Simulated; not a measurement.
Values are calculated unless marked as measured or tabulated.
The hassium anion Hs-, configuration [Rn] 5f14 6d7 7s2.

Level of theory: scalar-relativistic Kohn-Sham, LDA (Slater exchange, VWN5 correlation), spin-polarised, spherical densities, point nucleus; open shells are filled with parallel spins first (spin-orbit coupling, left out, can overturn this in heavy ions); hard spherical wall at 12 bohr (a radial shooting solver on a logarithmic mesh with Libxc functionals).

Energy parts (eV):
| part | energy |
|---|---|
| total | -1159329.55 |
| kinetic | 1508018.65 |
| electron-nucleus | -3068834.27 |
| Hartree | 418300.87 |
| exchange-correlation | -16814.81 |

Orbitals (lengths in bohr, moments of r in powers of bohr; <r^-3> diverges for s and p1/2):
orbital,occ.,eigenvalue (eV),<r^-3>,<r^4>
1s up,1,-175024.4,-,7.711e-08
1s down,1,-175024.4,-,7.711e-08
2s up,1,-34996.55,-,9.641e-06
2s down,1,-34996.49,-,9.641e-06
2p up,3,-26809.47,97610,0.00001109
2p down,3,-26809.41,97610,0.00001109
3s up,1,-9266.948,-,0.0003425
3s down,1,-9266.916,-,0.0003425
3p up,3,-7074.649,25290,0.0004880
3p down,3,-7074.617,25290,0.0004879
3d up,5,-5669.992,2336,0.0003893
3d down,5,-5669.943,2336,0.0003893
4s up,1,-2579.684,-,0.006467
4s down,1,-2579.625,-,0.006467
4p up,3,-1870.837,7216,0.01022
4p down,3,-1870.780,7216,0.01022
4d up,5,-1336.144,625.1,0.01244
4d down,5,-1336.080,625.1,0.01244
4f up,7,-824.0215,146.3,0.01164
4f down,7,-823.9606,146.3,0.01164
5s up,1,-634.5703,-,0.09663
5s down,1,-634.4449,-,0.09663
5p up,3,-401.1832,2006,0.1749
5p down,3,-401.0639,2006,0.1749
5d up,5,-210.1375,150.5,0.3128
5d down,5,-210.0023,150.6,0.3121
6s up,1,-98.3457,-,1.927
6s down,1,-97.7482,-,1.904
6p up,3,-40.0629,353.0,5.342
6p down,3,-38.9942,358.1,5.261
5f up,7,-35.2250,23.35,1.035
5f down,7,-34.9194,23.47,1.013
7s up,1,-1.8084,-,171.3
7s down,1,-0.8319,-,223.5
6d up,5,1.3033,11.05,97.17
6d down,2,2.5365,10.27,180.2
7p up,0,3.3661,7.248,2282
7p down,0,3.5255,5.148,2613
7d up,0,5.3032,0.6760,4697
7d down,0,5.3686,1.095,4728
6f down,0,6.6364,0.003426,5381
6f up,0,6.6396,0.003758,5346

The highest occupied level is 6d down at 2.537 eV. Summed over all electrons, <r^2> = 102.9 bohr^2, which gives a Langevin (diamagnetic) susceptibility term of -81.5 x 10^-6 cm^3/mol. Spin moment in Bohr magnetons: 3. The density falls to 0.001 e/bohr^3 at r = 5.04 bohr. The pressure on the wall is 0.00910 GPa.

The run behind this took 0.63 s of wall time on one thread (processor not recorded).
